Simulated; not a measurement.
Cost and result for the atomization energy of C3H8OSi, SMILES `CC[SiH]1CO1` (13 atoms, 13 bonds).

```xyz
13

C    -1.867    0.639    0.381
C    -0.919   -0.316   -0.347
Si    0.843    0.272   -0.343
C     2.270   -0.788   -0.025
O     1.729    0.066    1.050
H    -2.898    0.278    0.344
H    -1.853    1.637   -0.065
H    -1.592    0.745    1.433
H    -0.942   -1.310    0.110
H    -1.234   -0.445   -1.389
H     1.019    1.581   -1.019
H     3.280   -0.508   -0.318
H     2.163   -1.851    0.188
```

The species carries charge 0 and has multiplicity 1. All single points use the PBE0-D4/def2-TZVP geometry. It is one conformer, not always the lowest. Program: an electronic-structure code. All runs use 4 threads of an Arm Neoverse V1 on a shared host. Times are those of one run each, without the atoms' runs, and a repeat can differ threefold. Electronic energies, without spin–orbit coupling; frozen cores. CCSD(T)/CBS adds CCSD(T) − MP2 in def2-TZVPP to the MP2 limit, and its time is that of the two runs behind it. T1 = 0.012. HSE06 is the plane-wave form, built on full-range PBE exchange.

CCSD(T)/CBS is a level of theory with its own doubt, some kJ/mol a heavy atom from the limit and from the frozen cores, so smaller differences don't rank the functionals.

```csv
level,functions,wall time
LDA (SPW92)/def2-TZVPP,278,1.4 s
PBE-D4/def2-TZVPP (with forces),278,2.8 s
PBE0-D4/def2-TZVPP,278,3.2 s
BHLYP-D4/def2-TZVPP,278,3.4 s
HSE06-D4/def2-TZVPP,278,3.5 s
CAM-B3LYP-D4/def2-TZVPP,278,3.7 s
r2SCANh-D4/def2-TZVPP,278,5.5 s
CCSD(T)/def2-SVP,114,6.5 s
ωB97X-V/def2-TZVPP,278,8.5 s
ωB97M-V/def2-TZVPP (with forces),278,13 s
MP2/def2-QZVPP,538,30 s
CCSD(T)/def2-TZVPP,278,3.6 min
CCSD(T)/CBS(def2),–,4.1 min
```

**Question.** What atomization energy does each give, and how far from CCSD(T)/CBS? (Estimate.)

**Answer.** Computed: 
| level | atomization (kcal/mol) | difference from CCSD(T)/CBS | per bond |
| --- | --- | --- | --- |
| LDA (SPW92)/def2-TZVPP | 1349.7 | 164.5 | 12.7 |
| PBE-D4/def2-TZVPP (with forces) | 1206.0 | 20.8 | 1.6 |
| PBE0-D4/def2-TZVPP | 1187.7 | 2.5 | 0.2 |
| BHLYP-D4/def2-TZVPP | 1152.2 | -33.0 | -2.5 |
| HSE06-D4/def2-TZVPP | 1188.6 | 3.4 | 0.3 |
| CAM-B3LYP-D4/def2-TZVPP | 1189.0 | 3.8 | 0.3 |
| r2SCANh-D4/def2-TZVPP | 1182.4 | -2.8 | -0.2 |
| CCSD(T)/def2-SVP | 1119.6 | -65.6 | -5.0 |
| ωB97X-V/def2-TZVPP | 1188.5 | 3.3 | 0.3 |
| ωB97M-V/def2-TZVPP (with forces) | 1188.6 | 3.4 | 0.3 |
| MP2/def2-QZVPP | 1189.5 | 4.3 | 0.3 |
| CCSD(T)/def2-TZVPP | 1156.0 | -29.2 | -2.2 |
| CCSD(T)/CBS(def2) | 1185.2 | 0.0 | 0.0 |

From PBE to PBE0 (25 % exact exchange), in def2-TZVPP and without D4, the atomization energy moves by −17.4 kcal/mol: exact exchange takes away binding that semilocal exchange gives to molecules. In def2-TZVPP, CCSD(T) changes the Hartree–Fock value by +285.5 kcal/mol (the triples alone add +16.3 kcal/mol) and MP2 changes it by +301.6 kcal/mol; breaking electron pairs costs correlation energy, which Hartree–Fock lacks. Leaving LDA and LC-ωPBE aside and taking each functional with its dispersion term where it has one, the values spread over 53.8 kcal/mol, from BHLYP-D4 to PBE-D4. LDA lies +149.5 kcal/mol from PBE without D4, its usual overbinding.
